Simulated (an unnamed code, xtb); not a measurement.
**Two structures of C2H5AlMg**

Structure a: `C=[CH][AlH][MgH]`, a singlet. Structure b: a singlet given by its coordinates. Both are isolated molecules in the gas phase, relaxed with B3LYP/6-31G*; the shapes shown needn't be the lowest conformers.

a (Å):

```xyz
9

C     0.1444    1.0735    1.0862
C     0.0605   -0.1927    1.5334
Al    0.7789    1.5353   -0.7166
Mg    1.5705   -0.3684   -2.5206
H     0.3442   -1.0444    0.9117
H     0.7859    3.1155   -1.0184
H    -0.2912   -0.4560    2.5329
H     2.0728   -1.5600   -3.6661
H    -0.1656    1.8503    1.7922
```

b (Å):

```json
{"atom": "C", "x (Å)": "-1.1653", "y (Å)": "0.6597", "z (Å)": "-1.0826"}
{"atom": "C", "x (Å)": "-0.5417", "y (Å)": "0.2029", "z (Å)": "-0.1270"}
{"atom": "Al", "x (Å)": "0.7738", "y (Å)": "-0.5722", "z (Å)": "1.2071"}
{"atom": "Mg", "x (Å)": "1.2247", "y (Å)": "0.0656", "z (Å)": "-1.6006"}
{"atom": "H", "x (Å)": "1.9872", "y (Å)": "-0.6061", "z (Å)": "-0.0252"}
{"atom": "H", "x (Å)": "1.7426", "y (Å)": "0.3482", "z (Å)": "-3.1981"}
{"atom": "H", "x (Å)": "-1.7941", "y (Å)": "1.0657", "z (Å)": "-1.8487"}
{"atom": "H", "x (Å)": "1.2154", "y (Å)": "0.5186", "z (Å)": "2.2730"}
{"atom": "H", "x (Å)": "0.4134", "y (Å)": "-2.0789", "z (Å)": "1.5549"}
```

Close contacts (Å): C1–C2 1.23, C1–Mg4 2.52, C2–Al3 2.03, C2–Mg4 2.30, Al3–Mg4 2.91, C1–H7 1.07, Al3–H5 1.73, Al3–H8 1.59, Al3–H9 1.59, Mg4–H5 1.87, Mg4–H6 1.70.

Task: Estimate E(b) − E(a) at the level CCSD(T)/def2-TZVP.

Result: Calculated at CCSD(T)/def2-TZVP: E(b) − E(a) = −22.6 kJ/mol, so structure b lies lower.

How the difference moves with the method:

```
            level      geometry  E(b) − E(a) (kJ/mol)  departure from the last row (kJ/mol)  job, with rough time for the two
     B3LYP/6-31G*  B3LYP/6-31G*                    +2.3                                 +25.0                optimisation, 50 s
     HF/def2-TZVP  B3LYP/6-31G*                   −13.5                                  +9.2           part of the CCSD(T) run
    MP2/def2-TZVP  B3LYP/6-31G*                   −34.6                                 −12.0           part of the CCSD(T) run
CCSD(T)/def2-TZVP  B3LYP/6-31G*                   −22.6                                                      single point, 87 s
```

B3LYP/6-31G* puts the two in the other order. The largest departure from CCSD(T)/def2-TZVP is that of B3LYP/6-31G*, 25.0 kJ/mol. Levels run at GFN2-xTB geometries aren't shown.

With harmonic frequencies from B3LYP/6-31G* (ideal gas, rigid rotor, one conformer each, 298.15 K, 1 atm): on the last row, ΔE + ΔZPE = −43.8, ΔH = −43.9, ΔG = −40.5 kJ/mol.

The correlated steps freeze 8 core orbitals; the last core shell of Mg is correlated, in a basis made for valence electrons. Codes used: unnamed code; the last row on 2 threads of Arm Neoverse V1 on a shared host.
